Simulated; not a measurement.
Reactions of C$_{2}$H$_{6}$InNO, SMILES `[CH3][In]([NH2])[CH]=O`.

Program: an electronic-structure code. Geometries: PBE0-D4/def2-TZVP. ΔE: electronic, gas phase. CBS: MP2 limit from def2 TZ/QZ plus the TZ coupled-cluster correction, frozen cores. This one scheme is used for every species. Functionals use def2-TZVPP. B3LYP here is the variant with VWN-RPA as its local correlation; programs differ in this. def2 core potentials past Kr. For Ga, In, Se, Te outer-core shells are correlated without core-valence functions, which leaves a few kJ/mol of doubt a bond. Scalar relativity is left out up to krypton. Each species was taken in one conformer, which may not be the lowest.

| reaction | CCSD(T)/CBS(def2) (eV) |
| --- | --- |
| `[CH3][In]([NH2])[CH]=O` + `[SeH][SiH2][TeH]` → `[CH3][In]([NH2])[SiH2][TeH]` + `O=C[SeH]` | -0.06 |
| `[CH3][In]([NH2])[CH]=O` + `[CH3][Ga]([CH3])[OH]` → `[CH3][In]([NH2])[OH]` + `[CH3][Ga]([CH3])[CH]=O` | 0.34 |
| `[CH3][In]([NH2])[CH]=O` + `CCl` → `[CH3][In]([NH2])[Cl]` + `CC=O` | ? |
| `[CH3][In]([NH2])[CH]=O` + `COC(=N)Cl` → `C[O][In]([CH3])[NH2]` + `N=C(Cl)C=O` | -0.90 |

(1) Fill in the missing values. (An estimate is asked.)

Largest T1 diagnostic: 0.016, for `[CH3][In]([NH2])[CH]=O`.

Results:

(1) The program gave: `[CH3][In]([NH2])[CH]=O` + `CCl` → `[CH3][In]([NH2])[Cl]` + `CC=O`: -2.29 eV.

Wall-clock times of runs on species here: PBE0-D4/def2-TZVP vibrational analysis (12 runs), 16 s to 3.1 min each. They ran on 2 to 4 threads of various AMD EPYC, Arm Neoverse and Intel Xeon processors (where recorded), plus one NVIDIA H100 GPU for 2 of the runs. Some shared hosts and GPUs; development build.
